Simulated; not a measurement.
All-electron atom: the nickel ion Ni3+ in [Ar] 3d7. All-electron calculation, scalar-relativistic Kohn-Sham, exchange-only r2SCAN, spin-polarised, spherical densities, finite nucleus; open shells are filled with parallel spins first; meta-GGA in the generalised Kohn-Sham scheme; Fermi nuclear charge, rms radius 3.7757 fm. Program: a radial shooting solver on a logarithmic mesh with Libxc functionals.

Normalised radial functions P(r) = r R(r), r in bohr:

r         2p down
0.001787   0.0025
0.002327   0.0040
0.00303    0.0066
0.003946   0.0108
0.005138   0.0177
0.006637   0.0284
0.008642   0.0462
0.01125    0.0747
0.01465    0.1196
0.01908    0.1891
0.02484    0.2941
0.03235    0.4473
0.04212    0.6610
0.05485    0.9411
0.07085    1.2678
0.09226    1.6266
0.1201     1.9359
0.1564     2.0960
0.2037     2.0133
0.2652     1.6640
0.3454     1.1381
0.4497     0.6143
0.5856     0.2506
0.7564     0.0748
0.985      0.0138
1.283      0.0015
1.67       0.0001
2.175      0.0000
2.832      0.0000
3.687      0.0000
4.801      0.0000
6.252      0.0000

2p down: eigenvalue -890.00 eV, 0 radial nodes, <r> = 0.215 bohr, 90 % of the charge inside 0.351 bohr.

Cost: the run behind this took 0.12 s on one thread (processor not recorded).
